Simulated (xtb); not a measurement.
C$_{5}$H$_{10}$NO (SMILES CN1CCCC1=[OH+]), charge +1, singlet, geometry from GFN2-xTB. Base run: GFN2-xTB in xtb.

Here is a job for xtb.
```
$ xtb mol.xyz --gfn 2 --chrg 1 --json

# file mol.xyz
17

C      2.10172816    -0.11636794    -0.20052180
N      0.67703693    -0.22106954    -0.04178917
C      0.04846976    -1.50407913     0.23210954
C     -1.39605597    -1.14122179     0.60153738
C     -1.57991888     0.27308340     0.02868903
C     -0.17952538     0.74158953    -0.16036381
O      0.19972982     1.95611527    -0.43710599
H      2.37327296     0.90753882    -0.44696117
H      2.59809946    -0.41116041     0.72464145
H      2.43317282    -0.78313244    -0.99716064
H      0.10500567    -2.12856192    -0.66458920
H      0.57798866    -2.01495197     1.03726742
H     -2.11083865    -1.84917096     0.19176869
H     -1.51951423    -1.12731204     1.68350389
H     -2.15257153     0.92786943     0.68658742
H     -2.08783645     0.25790686    -0.94100290
H     -0.52206201     2.60151492    -0.49338490
```

Variants of this job, named by their change:

```
change           ΔE vs base (mEh)  HOMO-LUMO gap (eV)  G_solv (kcal/mol)  SCF cycles
---------------  ----------------  ------------------  -----------------  ----------
base                        0.000                4.22                  -          10
etemp = 10000             -14.406                4.52                  -          11
acc = 0.1                   0.000                4.22                  -          13
acc = 30                    0.001                4.23                  -           7
alpb = chcl3                    …                   …                  …          10
alpb = methanol           -88.513                4.30             -56.11          11
```

**Question.** Fill in the missing entries.

**Answer.** 
- alpb = chcl3, ΔE vs base (mEh): -74.297
- alpb = chcl3, HOMO-LUMO gap (eV): 4.27
- alpb = chcl3, G_solv (kcal/mol): -46.78

ALPB and GBSA are two models with their own fitted parameters for each solvent, which aren't always the measured dielectric constant.
